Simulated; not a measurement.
Species: the rubidium ion Rb2+. Configuration: [Ar] 3d10 4s2 4p5 (the NIST ground configuration).

Calculated with a radial shooting solver on a logarithmic mesh with Libxc functionals: non-relativistic Kohn-Sham, XLYP, spin-unpolarised, spherical densities, point nucleus; relativity is left out, which matters for an element this heavy.

Energy parts (eV):
total: -79984.305
kinetic: 79944.915
electron-nucleus: -190248.756
Hartree: 33025.859
exchange-correlation: -2706.323

Orbitals (lengths in bohr, moments of r in powers of bohr; r(90%) holds 90 % of the orbital's charge):
orbital  occ.  eigenvalue (eV)     <r^2>  r(90%)
1s          2        -14768.18  0.002282  0.0735
2s          2        -1963.033   0.03907   0.281
2p          6        -1784.460   0.03005   0.255
3s          2        -306.6106    0.3126   0.774
3p          6        -242.1912    0.3201   0.796
3d         10        -126.0296    0.3348   0.851
4s          2         -48.9704     2.379    2.12
4p          5         -33.5352     3.121    2.46
4d          0         -13.0552     7.949    4.05
5s          0         -13.3573     14.95    5.21

The highest occupied level is 4p at -33.535 eV. Virial ratio -V/T = 2.00049. For comparison, the ionisation energy in NIST's Atomic Spectra Database is 39.247 eV (semi-empirical). In exact Kohn-Sham theory the highest level is minus the ionisation energy, but local and semilocal functionals leave it too shallow, through self-interaction and a potential that decays too fast; potentials with the right tail come closer. The electron density at the nucleus is 3.51e+04 e/bohr^3.

Beside tabulated values, note that spin-unpolarised runs miss the spin-polarisation part of the exchange energy of open shells.

Timing: the calculation behind this took 0.09 s of wall time on one thread (processor not recorded).
